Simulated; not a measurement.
Species: B5H8N5 (charge 0, multiplicity 1), formula H$_{8}$B$_{5}$N$_{5}$.

### Question
How many basis functions does the program with frozen-core CCSD(T)/def2-TZVPP // PBE0-D3(BJ)/def2-SVP use, how many core orbitals are frozen, and how many electrons are correlated?

### Answer
422 basis functions and 10 frozen orbitals, which leaves 48 correlated electrons. Core time is of the order of hours.
